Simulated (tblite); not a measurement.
Compound: 5-bromo-1-pentene, C5H9Br.
SMILES with atom numbers: `[CH2:1]=[CH:2][CH2:3][CH2:4][CH2:5][Br:6]` (hydrogens: H7, H8 on C1; H9 on C2; H10, H11 on C3; H12, H13 on C4; H14, H15 on C5)

Computed with GFN2-xTB (tblite), gas phase: nudged elastic band of 9 images (0 to 8), spring 0.2 eV/Å², climbing image at the end, force threshold 0.05 eV/Å. No saddle search or frequency run followed, so the top image need not be a first-order saddle, and its height can exceed the method's true barrier by a kcal/mol or more.

The band describes a rotation about C4–C5 (chain CH2 carbon, sp3 C–Br carbon), followed by the dihedral C3–C4–C5–Br6, from the optimised start (-65°) to a second optimised geometry at 66°.

Problem. Give the energy profile along the converged band.

Solution. 
```csv
image,dihedral (°),E (eV),C4–C5 (Å),C3···Br6 (Å),largest true force (eV/Å)
0,-65,0.000,1.517,3.34,0.01
1,-51,0.025,1.519,3.22,0.06
2,-35,0.093,1.525,3.13,0.08
3,-18,0.163,1.532,3.07,0.06
4,0,0.194,1.534,3.05,0.05
5,18,0.167,1.531,3.07,0.07
6,35,0.097,1.525,3.14,0.10
7,51,0.029,1.518,3.23,0.07
8,66,0.002,1.517,3.35,0.01
```

Barriers of this band. The top is image 4 at 0°: 0.194 eV forward and 0.192 eV back; the end lies 0.002 eV above the start. The central bond is 0.017 Å longer at the top than at the start.

Problem. What rate follows at 250 K for crossing this barrier forward?

Solution. Taking the electronic barrier for the free energy of activation (no zero-point or entropy terms, transmission 1), rate = (kT/h)·exp(−ΔE/kT) ≈ 6 × 10^8 s⁻¹, whose inverse is 2 × 10^-9 s. An error of 1 kcal/mol in the barrier changes this by a factor of 7, and the method and the loose band can each miss by that much or more.

Problem. How long is the path, and how are the images spaced?

Solution. Cartesian distances between aligned neighbours (all atoms, Å): 0.50, 0.57, 0.58, 0.57, 0.57, 0.57, 0.56, 0.46; the sum is 4.39 Å, and the top lies 51 % of the way along.

The cost below is that of the whole band run. Cost: about 7 s of CPU time on one thread; the machine was shared, so the figure is rough.
